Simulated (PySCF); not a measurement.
## Diatomics of B with the sixth-period p block

CCSD(T) with double-zeta basis sets in PySCF, for the lowest determinant that a PBE0 search found; no spin–orbit coupling. De refers to high-spin ground-configuration atoms.

```csv
M,basis,"reference, frozen orbitals",state (unpaired electrons),Re (Å),ωe (cm⁻¹),De (eV)
Tl,aug-cc-pVDZ-PP/aug-cc-pVDZ,"UHF, 5","triplet (σ ↑, π ↑)",2.509,338,1.34
Pb,def2-SVP,"UHF, 5","quartet (σ ↑, π ↑↑)",2.280,497,2.12
At,def2-SVP,"RHF, 5",singlet (closed shell),2.243,538,3.13
```

The shortest bond is that of BAt (2.243 Å), the longest that of TlB (2.509 Å). BAt is bound most strongly (3.13 eV) and TlB least (1.34 eV).

The rows differ in basis set, which adds steps of its own.

The state changes along the series, so neighbouring rows are not always alike in their bonding.

Correlated steps freeze 5 core orbitals. Correlated levels converge slowly with the basis: in double zeta they bind strong bonds too weakly, by up to about 1 eV, and carry superposition errors of some tenths. Spin–orbit coupling is left out, which matters for elements this heavy, above all for dissociation energies. Where the molecule has an RHF reference, its open-shell atoms are computed with UHF. States were picked by a PBE0 search and need not be the measured ground states.
